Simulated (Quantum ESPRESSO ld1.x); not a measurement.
The numbers below are computed, except where a source is named.
Question: The aim is the plutonium ion Pu+ in [Rn] 5f6 7s1. What will ld1.x (Quantum ESPRESSO 7.5) do with this input?

```
 &input
    zed=94.0,
    iswitch=1,
    rel=1,
    lsd=1,
    dft='PZ',
    config='[Rn] 5f6 7s1',
    noscf=.true.,
    prefix='ld1',
    max_out_wfc=37,
    file_charge='ld1.rho',
 /
```

Answer: Refused. The program stops in ld1_readin with "hydrogenic levels available only with lsd=0": noscf gives hydrogenic levels and needs lsd = 0.

Output (excerpt):

```
     Program LD1 v.7.5 starts

 %%%%%%%%%%%%%%%%%%%%%%%%%%%%%%%%%%%%%%%%%%%%%%%%%%%%%%%%%%%%%%%%%%%%%%%%%%%%%%
     Error in routine ld1_readin (1):
     hydrogenic levels available only with lsd=0
 %%%%%%%%%%%%%%%%%%%%%%%%%%%%%%%%%%%%%%%%%%%%%%%%%%%%%%%%%%%%%%%%%%%%%%%%%%%%%%

     stopping ...
```

Run on one thread of a shared host, so times are rough (Intel(R) Xeon(R) Processor @ 2.60GHz): 0.46 s of CPU time, 0.48 s wall.
